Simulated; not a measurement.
Reaction (ligand exchange at the Si–C bond): `CC1(F)C=C1[SiH3]` + `OB(O)[TeH]` → `OB(O)[Te][SiH3]` + `CC1(F)C=C1`

Program: an electronic-structure code. Geometries: PBE0-D4/def2-TZVP. ΔE: electronic, gas phase. CCSD(T)/CBS adds triple-zeta CCSD(T) − MP2 to the extrapolated MP2 energy (def2 sets, frozen cores). Functionals use def2-TZVPP. B3LYP here is the variant with VWN-RPA as its local correlation; programs differ in this. Elements past krypton have def2 core potentials. For Te outer-core shells are correlated without core-valence functions, which leaves a few kJ/mol of doubt a bond. One conformer a species, not always the lowest.

`CC1(F)C=C1[SiH3]`:

```xyz
13

C     1.870    0.053   -0.620
C     0.735    0.676    0.131
F     0.662    2.028   -0.204
C     0.253    0.312    1.447
C    -0.555    0.021    0.457
Si   -2.149   -0.642   -0.185
H     2.814    0.534   -0.354
H     1.724    0.169   -1.696
H     1.940   -1.010   -0.388
H     0.417    0.313    2.513
H    -2.977   -1.159    0.933
H    -2.873    0.444   -0.891
H    -1.861   -1.740   -1.143
```

`OB(O)[TeH]`:

Cartesian coordinates in Å:
```
O -1.166 -0.236 0.816
B 0.121 -0.143 0.411
O 1.072 -0.478 1.315
Te 0.690 0.519 -1.615
H -1.811 0.009 0.152
H 1.977 -0.406 1.012
H -0.882 0.736 -2.090
```

`OB(O)[Te][SiH3]`:

Cartesian coordinates in Å:
```
O 1.419 -0.227 -0.879
B 1.016 -1.097 0.079
O 1.705 -2.241 0.296
Te -0.714 -0.823 1.405
Si -1.581 1.205 0.259
H 0.896 0.578 -0.932
H 2.472 -2.318 -0.282
H -2.075 2.178 1.263
H -0.470 1.848 -0.506
H -2.669 0.899 -0.703
```

`CC1(F)C=C1`:

Z-matrix (Å, degrees):
```
C
C 1 1.498
H 1 1.090 2 110.4
H 1 1.092 2 110.4 3 -120.3
H 1 1.092 2 110.4 3 120.3
F 2 1.398 1 108.4 3 180.0
C 2 1.462 1 126.8 3 33.7
C 2 1.462 1 126.8 3 -33.8
H 7 1.078 2 147.4 1 70.4
H 8 1.078 2 147.4 1 -70.4
```

```csv
level,ΔE (kcal/mol),difference from CCSD(T)/CBS
PBE-D4,-11.0,-0.3
ωB97X-V,-10.0,0.7
B3LYP,-9.1,1.6
HF/def2-TZVPP,-8.5,2.2
SCS-MP2/def2-TZVPP,-9.4,1.3
HF/def2-QZVPP,-8.4,2.3
MP2/def2-QZVPP,-11.2,-0.5
SCS-MP2/def2-QZVPP,-10.0,0.7
HF/CBS(def2),-8.4,2.3
CCSD/CBS(def2),-10.4,0.3
CCSD(T)/CBS,-10.7,0
```

Largest T1 diagnostic among the species: 0.012.

In def2-TZVPP, CCSD(T) changes the Hartree–Fock value by −0.9 kcal/mol (the triples alone add −0.3 kcal/mol) and MP2 changes it by −2.1 kcal/mol.

CCSD(T)/CBS has its own doubt, a few kJ/mol and more with outer-core shells, so smaller differences from it don't rank the levels.

Wall-clock times of runs on species here (7 to 13 atoms): PBE-D4/def2-TZVPP single point (4 runs), 2.2 to 3.8 s each; PBE0-D4/def2-TZVPP single point (4 runs), 2.5 to 4.8 s each; wB97X-V/def2-TZVPP single point (4 runs), 6.5 to 11 s each; PBE0-D4/def2-TZVP relaxation (4 runs), 30 to 55 s each; PBE0-D4/def2-TZVP vibrational analysis (3 runs), 92 s to 3.4 min each; CCSD(T)/def2-TZVPP single point (4 runs), 1.8 to 7.9 min each. They ran on 2 to 4 threads of various AMD EPYC, Arm Neoverse and Intel Xeon processors (where recorded). Some hosts were shared with other jobs. The program was a development build.
